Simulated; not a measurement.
Fractional charge and spin in the 6s shell of astatine: the spin-up occupation runs from 0 to 1 and the spin-down occupation from 0 to 1; the fullest corner is At3+, [Xe] 4f14 5d10 6p(up 1, down 1) 6s(up 1, down 1). Method: scalar-relativistic Kohn-Sham, r2SCAN, spin-polarised, spherical densities, finite nucleus; meta-GGA in the generalised Kohn-Sham scheme; Fermi nuclear charge, rms radius of each element as measured or else 0.836 A^(1/3) + 0.57 fm; computed with a radial shooting solver on a logarithmic mesh with Libxc functionals. Energy (eV) minus the two flat planes that join the four corners (they meet along the diagonal where the two added fractions sum to one electron); zero is where a piecewise linear energy would lie.

down \ up,0,0.5,1
0,0.000,-1.326,0.000
0.5,-1.326,0.492,-1.293
1,0.000,-1.293,0.000

Corners above the fullest one (they belong to At4+ and the next ion): (up 1, down 0) 52.888 eV, (up 0, down 1) 52.888 eV, (up 0, down 0) 118.24 eV. With half an added electron in each spin the energy lies 0.492 eV from the planes, and with half an added electron in spin up alone -1.326 eV. The planes are only a guide here: the flat-plane condition holds for ground states with one frontier orbital, while this shell lies below other occupied shells, so the corners above the fullest one are inner-hole states and not the ground states of those ions.

Run times: 6 timed runs behind this took 0.23 to 0.26 s of wall time each (median 0.25 s), on one thread (processor not recorded).
